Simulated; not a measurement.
`C#[C][Hf]([F])([F])[F]` + silanol → `[OH][Hf]([F])([F])[F]` + `C#C[SiH3]`  (redistribution)

Calculated with an electronic-structure code (gas phase, PBE0-D4/def2-TZVP geometries, no zero-point term in ΔE). CCSD(T)/CBS is the MP2 limit (def2-TZVPP, def2-QZVPP) plus CCSD(T) − MP2 in def2-TZVPP, frozen cores. DFT in def2-TZVPP. HSE06 is defined as in plane-wave codes. def2 core potentials past Kr. For Hf outer-core shells are correlated without core-valence functions, which leaves a few kJ/mol of doubt a bond. One conformer a species, not always the lowest.

| level | ΔE (kJ/mol) | difference from CCSD(T)/CBS |
| --- | --- | --- |
| LDA (SPW92) | -64.4 | -10.2 |
| revPBE-D4 | -57.9 | -3.7 |
| r2SCAN-D4 | -55.6 | -1.4 |
| PBE0-D4 | -57.6 | -3.4 |
| r2SCAN0-D4 | -55.2 | -1.0 |
| CAM-B3LYP-D4 | -59.2 | -5.0 |
| ωB97X-V | -57.5 | -3.3 |
| PBE-QIDH | -54.6 | -0.4 |
| revPBE | -55.7 | -1.5 |
| BLYP | -55.3 | -1.1 |
| r2SCAN | -55.5 | -1.3 |
| HSE06 | -56.7 | -2.5 |
| SCS-MP2/def2-TZVPP | -50.0 | 4.2 |
| CCSD(T)/def2-TZVPP | -49.8 | 4.4 |
| SCS-MP2/def2-QZVPP | -52.3 | 1.9 |
| MP2/CBS(def2) | -56.1 | -1.9 |
| CCSD(T)/CBS | -54.2 | 0 |

Largest T1 diagnostic among the species: 0.016.

At CCSD(T), def2-SVP lies −21.1 kJ/mol from the extrapolated value and def2-TZVPP +4.4 kJ/mol. Leaving LDA and LC-ωPBE aside and taking each functional with its dispersion term where it has one, the values, not all of them listed here, spread over 9.0 kJ/mol, from CAM-B3LYP-D4 to B97M-V. LDA lies −6.5 kJ/mol from PBE without D4.

CCSD(T)/CBS has its own doubt, a few kJ/mol and more with outer-core shells, so smaller differences from it don't rank the levels.

Wall times of runs on species here (6 to 7 atoms): revPBE-D4/def2-TZVPP single point (4 runs), 0.75 to 2.1 s each; r2SCAN0-D4/def2-TZVPP single point (4 runs), 1.4 to 4.8 s each; wB97X-V/def2-TZVPP single point (4 runs), 2.5 to 8 s each; PBE0-D4/def2-TZVP vibrational analysis (4 runs), 22 s to 1.7 min each. They ran on 2 to 4 threads of Arm Neoverse V1 or Intel Xeon at 2.6 GHz (where recorded). Some hosts were shared, so the times are rough. The program was a development build.
